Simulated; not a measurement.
Reactions of `[CH3][SbH][CH2]O`.

Calculated with an electronic-structure code (gas phase, PBE0-D4/def2-TZVP geometries, no zero-point term in ΔE). CBS: MP2 limit from def2 TZ/QZ plus the TZ coupled-cluster correction, frozen cores. This one scheme is used for every species, atoms too. No spin–orbit coupling; open shells (•) take unrestricted orbitals. Spin–orbit coupling would lower the free atoms: a little for C, O. Elements past krypton have def2 core potentials. Bonds to Sb, Sn are less sure, by a few kJ/mol each and by 10 to 20 or more in all where they break to atoms, as the def2 sets lack core-valence functions. Each species was taken in one conformer, which may not be the lowest.

Order these by ΔE at CCSD(T)/CBS, lowest first. (Estimate.)
A. `[CH3][SbH][CH2]O` + CH₃SH → `C[S][SbH][CH3]` + CH₃OH
B. `[CH3][SbH][CH2]O` + H₂ → `[CH3][SbH2]` + CH₃OH
C. `[CH3][SbH][CH2]O` + `[OH][SnH3]` → `OC[O][SnH3]` + `[CH3][SbH2]`
D. `[CH3][SbH][CH2]O` → 2 C• + 7 H• + O• + Sb•
E. `[CH3][SbH][CH2]O` + `[CH3][Al]([OH])[SiH3]` → `[CH3][SbH][OH]` + `[CH3][Al]([SiH3])[CH2]O`
F. `[CH3][SbH][CH2]O` + NH₃ → `[CH3][SbH][CH2]N` + H₂O
G. `[CH3][SbH][CH2]O` + `NCC1CO1` → `[CH3][SbH][CH2]N` + `OCC1CO1`

A (-82.3 kJ/mol), B (-46.6 kJ/mol), F (-22.9 kJ/mol), G (-14.0 kJ/mol), C (+22.5 kJ/mol), E (+126.8 kJ/mol), D (+3724.6 kJ/mol).

Largest T1 diagnostic: 0.014, for `[OH][SnH3]`.

Wall times of runs on species here (2 to 14 atoms): PBE0-D4/def2-TZVP relaxation (16 runs), 0.15 to 85 s each; PBE0-D4/def2-TZVP vibrational analysis (10 runs), 0.15 s to 2.7 min each. They ran on 2 to 4 threads of various AMD EPYC, Arm Neoverse and Intel Xeon processors (where recorded). Some hosts were shared, so the times are rough. The program was a development build.
